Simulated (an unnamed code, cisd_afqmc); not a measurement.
Species: AlH, charge 0, singlet. AlH (SMILES [AlH]).
B3LYP-D3(BJ)/def2-TZVP minimum from the unnamed code:
```xyz
2

Al     0.0000     0.0000    -0.1187
H      0.0000     0.0000     1.5432
```

Atomisation energy term by term, kcal/mol (programs: unnamed code, cisd_afqmc). UHF or UKS for unpaired electrons; spin-orbit terms are left out. Correlated methods leave the cores frozen. Rows without X2C or -DK are non-relativistic. The Monte Carlo rows (phaseless AFQMC, CISD trial, step 0.005/hartree) carry one-sigma bars that omit the constraint's bias. Outlying blocks are dropped, and bars are widened where a walk drifts. Over all cases where full CI ran beside it in this data, AFQMC minus full CI had a median of +0.1 mEh and passed +0.4 mEh in a tenth of the cases. CBS(X,Y): correlation extrapolated as X^-3, Hartree-Fock from the larger set (Q,5: extrapolated as (X+1)exp(-9√X)). A bracket is a step between two methods taken in the basis named. '+ core + X2C': CCSD(T) terms for core correlation (cc-pwCVTZ, 1s frozen past Ne) and scalar relativity (cc-pVTZ-DK). Full CI freezes restricted core orbitals, also for open shells; the composite that ends in it estimates full CI at the basis-set limit. For partners of very few electrons the exact lower level stands in for a higher one. The restricted determinant of HAl ([AlH], singlet) is unstable towards broken spin symmetry in at least one set run.

```csv
term,basis,kcal/mol
Hartree-Fock,"CBS(cc-pV(Q+d)Z,cc-pV(5+d)Z)",52.54
CCSD correlation,"CBS(cc-pV(Q+d)Z,cc-pV(5+d)Z)",20.90
(T),"CBS(cc-pV(Q+d)Z,cc-pV(5+d)Z)",0.21
FCI - CCSD(T),cc-pV(5+d)Z,0.00
core correlation,cc-pwCVTZ,-0.18
scalar relativity,"X2C, cc-pVTZ-DK",-0.08
minus zero-point energy,"B3LYP-D3(BJ)/def2-TZVP, harmonic",-2.35
sum: D0,,71.0
```

The step beyond CCSD(T) by other levels: FCI in cc-pV(D+d)Z 0.01; CCSDTQ in cc-pV(D+d)Z 0.01; AFQMC/CISD in cc-pV(D+d)Z -0.00 ± 0.05; CCSDT(Q) in cc-pV(D+d)Z 0.01; FCI in cc-pV(T+d)Z -0.01; CCSDTQ in cc-pV(T+d)Z -0.02; AFQMC/CISD in cc-pV(T+d)Z -0.03 ± 0.08; CCSDT(Q) in cc-pV(T+d)Z -0.03; FCI in cc-pV(Q+d)Z -0.01; CCSDTQ in cc-pV(Q+d)Z -0.02; CCSDT(Q) in cc-pV(Q+d)Z -0.03; CCSDT(Q) in cc-pV(5+d)Z -0.02 kcal/mol.
